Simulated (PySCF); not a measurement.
# Spin-rotation constants: `Cl/C=C(\OC)C(=O)Cl`, C₄H₄Cl₂O₂

Cartesian coordinates in Å; atom numbers follow the order of the lines, from 1:
```xyz
12

C    -1.7029   -0.7924   -0.0595
O    -0.3019   -0.9776   -0.1000
C     0.5431    0.0402    0.1553
C     0.3198    1.3298    0.4629
Cl   -1.1827    2.1349    0.6422
C     1.9286   -0.4873    0.0504
O     2.2244   -1.6095   -0.1897
Cl    3.2048    0.7016    0.3173
H    -2.1192   -1.7700   -0.2972
H    -2.0342   -0.0665   -0.8046
H    -2.0396   -0.4867    0.9330
H     1.1610    1.9827    0.6287
```

Theory: GIAO PBE/pcSseg-1 magnetisability, rotational g tensor and spin-rotation constants, non-relativistic, gas phase in PySCF. Geometry: GFN2-xTB.

Task: Give the nuclear spin-rotation constants along the inertial axes (H = +C I·J) beside the isotropic shieldings.

Result: Rotational constants 2.1351, 0.9374, 0.6541 GHz. A star marks the isotopologue with that one atom substituted, in its own axes.
| atom | isotope | Caa (kHz) | Cbb (kHz) | Ccc (kHz) | mean (kHz) | σ (ppm) |
| --- | --- | --- | --- | --- | --- | --- |
| Cl5 | 35Cl | 0.428 | 0.331 | 0.114 | 0.291 | 736.5 |
| Cl8 | 35Cl | 0.925 | 0.281 | 0.259 | 0.488 | 512.8 |
| H9 | 1H | -0.240 | 0.061 | -0.071 | -0.083 | 27.6 |
| H10 | 1H | -0.162 | -0.073 | 0.006 | -0.076 | 26.9 |
| H11 | 1H | -0.165 | -0.074 | 0.008 | -0.077 | 26.9 |
| H12 | 1H | -0.107 | 0.047 | -0.069 | -0.043 | 24.3 |
| C1 | 13C* | 0.335 | 0.229 | 0.153 | 0.239 | 121.0 |
| O2 | 17O* | -0.555 | -0.128 | -0.052 | -0.245 | 202.1 |
| C3 | 13C* | 1.041 | 0.326 | 0.143 | 0.503 | 30.6 |
| C4 | 13C* | 0.841 | 0.331 | 0.117 | 0.430 | 58.8 |
| C6 | 13C* | 0.930 | 0.347 | 0.203 | 0.493 | 15.8 |
| O7 | 17O* | -1.482 | -0.694 | -0.066 | -0.747 | -229.2 |

For the geometry as given, no vibrational averaging.

Task: How do the rotational constants and the g tensor change when H9, H10, H11, H12 are replaced by deuterium?

Result: Constants 1.9903, 0.9077, 0.6284 GHz; g -0.0282, -0.0166, -0.0099, against -0.0301, -0.0172, -0.0103 before.

Timing: the PySCF run behind this (12 atoms in its input) needed 35 s of wall time on one thread of Arm Neoverse V1, with a peak memory of 0.71 GiB. The host was shared with other jobs.
